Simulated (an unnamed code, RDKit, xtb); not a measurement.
System: 2,6-lutidine, C7H9N, net charge 0, singlet state. SMILES: c1ccc(nc1C)C

Atoms: C1, C2, C3, C4, C5, C6, C7, N8, H9, H10, H11, H12, H13, H14, H15, H16, H17. Bonds: C1-C2, C1-H9, C1-H10, C1-H11, C2-C3, C2-N8, C3-C4, C3-H12, C4-C5, C4-H13, C5-C6, C5-H14, C6-C7, C6-N8, C7-H15, C7-H16, C7-H17.

Optimised bond lengths (Å) and angles (degrees) at several levels: GFN-FF with xtb; MMFF94 with RDKit; UFF with RDKit; GFN1-xTB with xtb; B3LYP-D3(BJ)/def2-TZVP with the unnamed code. With UFF both methyl groups ended in a different rotamer, in which H10 lies in the ring plane on the nitrogen side; at the other levels H9 lies in the ring plane, pointing away from the nitrogen.

| coordinate | GFN-FF | MMFF94 | UFF | GFN1-xTB | B3LYP-D3(BJ)/def2-TZVP |
|---|---|---|---|---|---|
| C1-C2 | 1.488 | 1.498 | 1.495 | 1.502 | 1.502 |
| C1-H9 | 1.090 | 1.095 | 1.110 | 1.089 | 1.090 |
| C1-H10 | 1.090 | 1.094 | 1.111 | 1.091 | [?] |
| C2-C3 | 1.382 | 1.390 | 1.401 | 1.391 | [?] |
| C2-N8 | 1.333 | 1.355 | 1.362 | 1.331 | [?] |
| C3-C4 | 1.372 | 1.391 | 1.396 | 1.386 | 1.386 |
| C3-H12 | 1.077 | 1.085 | 1.083 | 1.084 | [?] |
| C4-H13 | 1.078 | 1.086 | 1.082 | 1.085 | [?] |
| C2-C1-H9 | 111.8 | 111.8 | 109.7 | 111.4 | [?] |
| C2-C1-H10 | 110.4 | 109.8 | 110.6 | 109.6 | [?] |
| H9-C1-H10 | 108.1 | 108.2 | 108.7 | 109.1 | [?] |
| H10-C1-H11 | 107.9 | 108.9 | 108.7 | 107.8 | [?] |
| C1-C2-C3 | 119.7 | 121.0 | 120.4 | 122.1 | [?] |

Question: What belongs in the gaps?

Answer: 
- C1-H10, B3LYP-D3(BJ)/def2-TZVP: 1.092
- C2-C3, B3LYP-D3(BJ)/def2-TZVP: 1.394
- C2-N8, B3LYP-D3(BJ)/def2-TZVP: 1.336
- C3-H12, B3LYP-D3(BJ)/def2-TZVP: 1.082
- C4-H13, B3LYP-D3(BJ)/def2-TZVP: 1.083
- C2-C1-H9, B3LYP-D3(BJ)/def2-TZVP: 111.7
- C2-C1-H10, B3LYP-D3(BJ)/def2-TZVP: 110.1
- H9-C1-H10, B3LYP-D3(BJ)/def2-TZVP: 108.8
- H10-C1-H11, B3LYP-D3(BJ)/def2-TZVP: 107.1
- C1-C2-C3, B3LYP-D3(BJ)/def2-TZVP: 121.7
